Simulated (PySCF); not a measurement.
Isomers of C2H8O4Si2, one GFN2-xTB conformer each. Single-point energies are computed at PBE0/pcSseg-1 (PySCF, gas phase, no added dispersion term), electronic only.

Problem. Rank them by PBE0/pcSseg-1 energy, lowest first (kcal/mol).
A. `[O:1]=[CH:2][O:3][C@H:4]([SiH3:5])[SiH:6]([OH:7])[OH:8]` with O1–C2–O3–C4 -3°, C2–O3–C4–Si5 -164°, O3–C4–Si6–O7 88°, C4–Si6–O7–H -159°, C4–Si6–O8–H -48°
B. `[OH:1][Si@@H:2]1[O:3][CH2:4][C@@H:5]([O:6][SiH3:7])[O:8]1` with H–O1–Si2–O3 55°, C4–C5–O6–Si7 143°, O1–Si2–O3–C4 -135°, Si2–O3–C4–C5 6°, O3–C4–C5–O6 -114°, C4–C5–O8–Si2 -20°
C. `[OH:1][Si@@H:2]1[O:3][CH2:4][C@H:5]([O:6][SiH3:7])[O:8]1` with H–O1–Si2–O3 51°, C4–C5–O6–Si7 -82°, O1–Si2–O3–C4 -138°, Si2–O3–C4–C5 22°, O3–C4–C5–O6 101°, C4–C5–O8–Si2 11°
D. `[O:1]=[CH:2][O:3][Si:4]([OH:5])([OH:6])[CH2:7][SiH3:8]` with O1–C2–O3–Si4 -2°, C2–O3–Si4–O5 165°, O3–Si4–O5–H -70°, O3–Si4–O6–H -52°, O3–Si4–C7–Si8 -52°
E. `[OH:1][SiH2:2][O:3][SiH:4]1[O:5][CH2:6][CH2:7][O:8]1` with H–O1–Si2–O3 -31°, O1–Si2–O3–Si4 -31°, Si2–O3–Si4–O5 -178°, O3–Si4–O5–C6 -139°, Si4–O5–C6–C7 25°, O5–C6–C7–O8 -19°, C6–C7–O8–Si4 5°
F. `[OH:1][Si:2]1([O:3][SiH3:4])[O:5][CH2:6][CH2:7][O:8]1` with H–O1–Si2–O3 -6°, O1–Si2–O3–Si4 -177°, O1–Si2–O5–C6 124°, Si2–O5–C6–C7 -16°, O5–C6–C7–O8 23°, C6–C7–O8–Si2 -20°

Solution. F (0.0), E (4.3), D (17.8), B (36.5), C (38.0), A (67.4).

As drawn, the highest has a C=O bond, a C(=O)–O unit and an Si–C bond, which the lowest lacks. Neighbours under 2.5 kcal/mol apart (O[Si@@H]1OC[C@@H](O[SiH3])O1 and O[Si@@H]1OC[C@H](O[SiH3])O1) can change places with a better method, another conformer or zero-point energy. O[Si@@H]1OC[C@@H](O[SiH3])O1 and O[Si@@H]1OC[C@H](O[SiH3])O1 are stereoisomers, 1.5 kcal/mol apart in the conformers taken. GFN2-xTB itself gives, in the same order: 8.9, 0.0, 77.0, 25.9, 25.9, 102.9. GFN2-xTB puts O[SiH2]O[SiH]1OCCO1 lowest instead; measured from each level's own lowest isomer, the values differ by up to 59.2 kcal/mol (O=CO[Si](O)(O)C[SiH3]: 77.0 against 17.8).

Problem. Which frontier levels, dipoles and rotational constants go with these structures?

Solution. 
```json
{"SMILES": "O[Si]1(O[SiH3])OCCO1", "HOMO (eV, PBE0/pcSseg-1)": "-7.85", "LUMO (eV)": "0.12", "dipole (D)": "1.38", "A, B, C (MHz)": "2247, 1104, 932.7"}
{"SMILES": "O[SiH2]O[SiH]1OCCO1", "HOMO (eV, PBE0/pcSseg-1)": "-8.08", "LUMO (eV)": "0.94", "dipole (D)": "2.17", "A, B, C (MHz)": "3834, 828.4, 725.7"}
{"SMILES": "O=CO[Si](O)(O)C[SiH3]", "HOMO (eV, PBE0/pcSseg-1)": "-8.52", "LUMO (eV)": "-0.22", "dipole (D)": "0.93", "A, B, C (MHz)": "1819, 1098, 865.0"}
{"SMILES": "O[Si@@H]1OC[C@@H](O[SiH3])O1", "HOMO (eV, PBE0/pcSseg-1)": "-8.14", "LUMO (eV)": "0.55", "dipole (D)": "1.65", "A, B, C (MHz)": "2842, 990.5, 819.0"}
{"SMILES": "O[Si@@H]1OC[C@H](O[SiH3])O1", "HOMO (eV, PBE0/pcSseg-1)": "-8.11", "LUMO (eV)": "0.29", "dipole (D)": "1.01", "A, B, C (MHz)": "2239, 1247, 1002"}
{"SMILES": "O=CO[C@H]([SiH3])[SiH](O)O", "HOMO (eV, PBE0/pcSseg-1)": "-8.01", "LUMO (eV)": "-0.14", "dipole (D)": "0.61", "A, B, C (MHz)": "1633, 1333, 819.8"}
```

Run times: 6 timed runs behind this (PBE0/pcSseg-1 NMR shielding; inputs of 16 atoms) took 54 to 59 s of wall time each (median 56 s), on one thread of Arm Neoverse N1. The hosts were shared, so the times are rough.
